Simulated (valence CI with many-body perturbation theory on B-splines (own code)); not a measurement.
## A CI+MBPT run for Th¹⁷⁺

Level of theory: configuration interaction combined with many-body perturbation theory (CI+MBPT): five valence electrons over a frozen Dirac-Fock core [Xe] 4f14, a basis of 7 s, 7 p, 8 d, 6 f, 4 g, 1 h functions for each j, with the one-electron correlation potential Σ1 (screened to all orders), the two-electron term Σ2, the three-electron term Σ3, Breit, model QED; selected single and double excitations, second order for the rest, scaled by the run's own slope (own B-spline code, finite nucleus).

Command, and the settings that its task file holds:

```sh
python run_cv.py task.json out
```

```
atom Th  Z=90  mass_number=232  rms_radius_fm=5.7848
core [Xe] 4f14
valence 5d5
avg = 1
basis = M
beyond = 1
breit = 1
cap = 32000
capref = 2200
cscale = 1
de = 0.0
dress = 0
eps = 2e-08
extrap = 1
h = 0.27
hh = 1
l2 = 3
lcore = 6
maxit = 60
n2 = 5
natural = 1
nlev = 190
nno = [4, 4, 5, 4, 3, 1]
nroot = 40
nsp = [3, 3, 3, 2, 1, 0]
pt2 = 1
qed = 1
rpa = 1
s1 = 1
s2 = 1
s3 = 1
screen = 1
tol = 2e-05
whole = 1
```

(1) Roughly how long does this run take on one core of Intel(R) Xeon(R) Processor @ 2.30GHz, and how much memory?

Log. The first blocks belong to the next ion, which gives the ionisation energy. Fields: 2J, parity (1 odd), roots, reference size, generating configurations, candidates as configurations/state functions, variational space P, stored matrix elements, Davidson steps; e2 is the range of second-order energies in hartree. The first line gives the box (bohr), its intervals, the orbitals and the steps of their self-consistent field. Window is the range of levels sought, series limit the energy at which the first omitted orbital would enter, core excitation an estimate of the first excitation out of the core, left out the lowest levels not solved, and shifts from estimates the range by which levels moved from their first estimate, all in cm⁻¹.

```
rmax 10.5 intervals 61 orbitals 59 references ['5d5', '5d4 6s', '5d4 5f', '5d4 6p'] scf 6 t 2.2
2J=0 par=0 roots 2 ref 7 generators 4 cand 2416/4473 P 1297/2399 nnz 0 it 5
2J=0 par=0 roots 2 ref 7 generators 12 cand 11155/28887 P 2064/4216 nnz 2.5e+06 it 5
   second order: generators 28 cand 26091/69307 e2 -0.00004 -0.00002
reference levels 1777, estimated 603, window 992105 1/cm; series limit 2079831, core excitation 708066
2J=5 par=0 roots 25 ref 154 generators 34 cand 31033/947360 P 521/6382 nnz 7e+06 it 7
2J=5 par=0 roots 25 ref 154 generators 72 cand 54922/1789623 P 2303/31458 nnz 1.2e+08 it 8
   second order: generators 159 cand 108849/4124470 e2 -0.00454 -0.00170
2J=7 par=0 roots 21 ref 151 generators 29 cand 32981/1074379 P 469/6392 nnz 7.5e+06 it 8
2J=7 par=0 roots 21 ref 151 generators 64 cand 55984/1998579 P 1951/30130 nnz 1.2e+08 it 11
   second order: generators 148 cand 111540/4524034 e2 -0.00924 -0.00251
2J=3 par=0 roots 20 ref 124 generators 31 cand 32356/743423 P 632/6391 nnz 6.6e+06 it 8
2J=3 par=0 roots 20 ref 124 generators 69 cand 56430/1331687 P 2837/31988 nnz 1.2e+08 it 8
   second order: generators 152 cand 107412/2831993 e2 -0.00287 -0.00119
2J=11 par=0 roots 8 ref 94 generators 23 cand 33452/951934 P 566/6372 nnz 7.1e+06 it 5
2J=11 par=0 roots 8 ref 94 generators 47 cand 51694/1627823 P 2547/31277 nnz 1.2e+08 it 7
   second order: generators 103 cand 98777/3799703 e2 -0.00349 -0.00135
2J=9 par=0 roots 15 ref 131 generators 28 cand 34886/1094279 P 498/6391 nnz 7.6e+06 it 8
2J=9 par=0 roots 15 ref 131 generators 61 cand 55628/1873418 P 2103/30059 nnz 1.1e+08 it 8
   second order: generators 135 cand 106079/4215821 e2 -0.00616 -0.00209
2J=1 par=0 roots 14 ref 72 generators 30 cand 33980/427291 P 1075/6398 nnz 5.4e+06 it 8
2J=1 par=0 roots 14 ref 72 generators 73 cand 60262/815995 P 4738/31993 nnz 9.2e+07 it 8
   second order: generators 145 cand 107629/1560975 e2 -0.00129 -0.00030
2J=13 par=0 roots 3 ref 62 generators 6 cand 14354/375717 P 731/6389 nnz 7.3e+06 it 5
2J=13 par=0 roots 3 ref 62 generators 24 cand 36730/895470 P 2851/30722 nnz 1.3e+08 it 6
   second order: generators 48 cand 57788/1626509 e2 -0.00062 -0.00046
2J=5 par=1 roots 31 ref 173 generators 16 cand 14257/331633 P 497/8046 nnz 1.1e+07 it 12
2J=5 par=1 roots 31 ref 173 generators 53 cand 50508/1732333 P 1482/29539 nnz 1.1e+08 it 12
   second order: generators 104 cand 84485/3173409 e2 -0.00737 -0.00256
2J=7 par=1 roots 33 ref 173 generators 19 cand 21171/589236 P 466/8008 nnz 1.2e+07 it 12
...
2J=15 par=1 roots 9 ref 33 generators 25 cand 29952/913548 P 1881/29198 nnz 1.2e+08 it 9
   second order: generators 55 cand 56184/1751618 e2 -0.00283 -0.00158
2J=17 par=1 roots 4 ref 12 generators 4 cand 5792/77062 P 627/6398 nnz 7.9e+06 it 4
2J=17 par=1 roots 4 ref 12 generators 17 cand 25858/610214 P 2349/29224 nnz 1.3e+08 it 5
   second order: generators 41 cand 47022/1217591 e2 -0.00103 -0.00076
2J=19 par=1 roots 2 ref 3 generators 2 cand 2994/30942 P 840/6399 nnz 8.5e+06 it 4
2J=19 par=1 roots 2 ref 3 generators 12 cand 19842/398072 P 2714/27005 nnz 1.3e+08 it 5
   second order: generators 29 cand 35331/732007 e2 -0.00014 -0.00014
left out: unestimated 1182356, estimated 1043948, shifts from estimates -174 to 137
operators 8.0
```

The Davidson iterations converged.

No measured spectrum was set against this ion. As an estimate, terms of the open shell hold to 2 to 4 % of their energy, and close levels can change places. Among the levels kept, up to 780 cm⁻¹ of a level comes from second order outside the variational space, and about a tenth of that is noise between levels of different J, which matters for small intervals. Excitations out of the core, of the other parity, are not computed and may begin above about 70.2 eV (a cautious bound); beyond it only levels of the ground parity were kept, without lifetimes.

```yaml
Valence_energy: -83.02456 hartree
Ionisation_energy: "389.55 eV (NIST: 389 ± 3 eV (theoretical))"
Reference_configurations_for_the_orbitals: 5d5, 5d4 6s, 5d4 5f, 5d4 6p
Radial_orbitals: 59
Box_radius: 10.47 bohr
Largest_variational_space: 31993
Lowest_levels: (5d3/2^4 5d5/2) J=5/2 0.000, (5d3/2^3 5d5/2^2) J=5/2 [a] 5.697, (5d3/2^3 5d5/2^2) J=7/2 [a] 8.163, (5d3/2^3 5d5/2^2) J=3/2 [a] 8.412, (5d3/2^3 5d5/2^2) J=11/2 8.726, (5d3/2^3 5d5/2^2) J=9/2 9.428, (5d3/2^3 5d5/2^2) J=5/2 [b] 9.868, (5d3/2^3 5d5/2^2) J=1/2 10.299, (5d3/2^3 5d5/2^2) J=7/2 [b] 10.972, (5d3/2^3 5d5/2^2) J=3/2 [b] 13.607, (5d3/2^2 5d5/2^3) J=5/2 [a] 13.903, (5d3/2^2 5d5/2^3) J=7/2 [a] 15.304, (5d3/2^2 5d5/2^3) J=11/2 15.706, (5d3/2^2 5d5/2^3) J=9/2 [a] 16.017 eV
```

Levels are named by their leading jj configuration (3d3/2^4 stands for four electrons in 3d with j = 3/2), which in mixed levels can hold well under half, so a name can repeat and another be missing. Letters in brackets count levels of one name in rising energy.

## Answers

(1) 24 min on 1 thread of Intel(R) Xeon(R) Processor @ 2.30GHz, on a shared host, peak memory 1.4 GiB.
